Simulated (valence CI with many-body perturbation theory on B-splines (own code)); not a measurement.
Fm LXIX: fill in the table

Computed by valence CI with perturbative core correlation (CI+MBPT): four valence electrons over a frozen Dirac-Fock core [Ar] 3d10, radial functions for each j: 11 s, 11 p, 10 d, 8 f, 5 g, 2 h, with the one-electron correlation potential Σ1, the two-electron term Σ2, the three-electron term Σ3, Breit, model QED; selected CI, second order for the rest, scaled by the run's own slope (own B-spline code, finite nucleus).

The last digits are not significant, and no measured levels were compared; by estimate large intervals hold to a few tenths of a per cent, small ones and those within an open d or f shell to about a per cent. Among the levels kept, up to 610 cm⁻¹ of a level comes from second order outside the variational space, and about a tenth of that is noise between levels of different J, which matters for small intervals.

| Level | E (Ry) |
| --- | --- |
| (4s^2 4p1/2^2) J=0 | 0.000 |
| (4s^2 4p1/2 4p3/2) J=1 | 35.866 |
| (4s^2 4p1/2 4p3/2) J=2 | ? |
| (4s 4p1/2^2 4p3/2) J=2 | 48.543 |
| (4s 4p1/2^2 4p3/2) J=1 | 50.135 |
| (4s^2 4p1/2 4d3/2) J=2 | 54.092 |
| (4s^2 4p1/2 4d3/2) J=1 | ? |
| (4s^2 4p1/2 4d5/2) J=2 | 62.356 |
| (4s^2 4p1/2 4d5/2) J=3 | ? |
| (4s 4p1/2^2 4d3/2) J=1 | 66.911 |
| (4s 4p1/2^2 4d3/2) J=2 | ? |
| (4s^2 4p3/2^2) J=2 | 72.567 |
| (4s^2 4p3/2^2) J=0 | 73.601 |
| (4s 4p1/2^2 4d5/2) J=3 | 74.873 |
| (4s 4p1/2^2 4d5/2) J=2 | 75.790 |
| (4s^2 4p1/2 4f5/2) J=3 | 81.783 |
| (4s^2 4p1/2 4f5/2) J=2 | 82.527 |
| (4s 4p1/2 4p3/2^2) J=2 [a] | ? |
| (4s^2 4p1/2 4f7/2) J=3 | 84.469 |
| (4s^2 4p1/2 4f7/2) J=4 | ? |

Levels are named by their leading jj configuration (3d3/2^4 stands for four electrons in 3d with j = 3/2), which in mixed levels can hold well under half, so a name can repeat and another be missing. Letters in brackets count levels of one name in rising energy.

(1) The levels stand in rising order. What does the calculation give for the missing energies?

Answers

(1) (4s^2 4p1/2 4p3/2) J=2 36.329; (4s^2 4p1/2 4d3/2) J=1 56.299; (4s^2 4p1/2 4d5/2) J=3 62.492; (4s 4p1/2^2 4d3/2) J=2 67.378; (4s 4p1/2 4p3/2^2) J=2 [a] 83.830; (4s^2 4p1/2 4f7/2) J=4 84.506.

The calculation behind this took 2.6 min of wall time on one thread of Arm Neoverse V1. The host was shared, so the time is rough.
